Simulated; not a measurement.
Compare A (`BC1(O)CC1`) with its isomer B (`CBC(C)=O`).

Computed with an electronic-structure code on PBE0-D4/def2-TZVP structures; ΔE is electronic, products minus reactants. CBS: MP2 limit from def2 TZ/QZ plus the TZ coupled-cluster correction, frozen cores. DFT in def2-TZVPP. B3LYP here is the variant with VWN-RPA as its local correlation; programs differ in this. Each species was taken in one conformer, which may not be the lowest.

Question: Which is lower in electronic energy at CCSD(T)/CBS, and by how much? (Estimate.)

Answer: The calculation gave: B, by 24.2 kcal/mol.

Question: Give E(B) − E(A) in kcal/mol with PBE0-D4, B3LYP-D4, r2SCAN-D4, CCSD/def2-TZVPP, B2PLYP, HF/def2-TZVPP, MP2/def2-TZVPP. (An estimate is asked.)

Answer: The calculation gave: PBE0-D4 -21.9, B3LYP-D4 -29.2, r2SCAN-D4 -24.7, CCSD/def2-TZVPP -25.6, B2PLYP -28.0, HF/def2-TZVPP -35.0, MP2/def2-TZVPP -21.0. None reverses the order clearly.

Largest T1 diagnostic: 0.017.

From PBE to PBE0 (25 % exact exchange), in def2-TZVPP and without D4, E(B) − E(A) moves by +2.2 kcal/mol. The D4 term adds +0.9 kcal/mol with B3LYP and +0.4 kcal/mol with PBE0; it sums over pairs of atoms, weighted by their polarisabilities, and B3LYP, whose exchange is more repulsive, gets the larger term.

Wall times of runs on species here (12 atoms): PBE0-D4/def2-TZVPP single point (2 runs), 2.5 to 3.9 s each; CCSD(T)/def2-TZVPP single point (2 runs), 2.2 to 3.8 min each. They ran on 4 threads of Arm Neoverse N1 or Arm Neoverse V1. The hosts were shared with other jobs. The program was a development build.
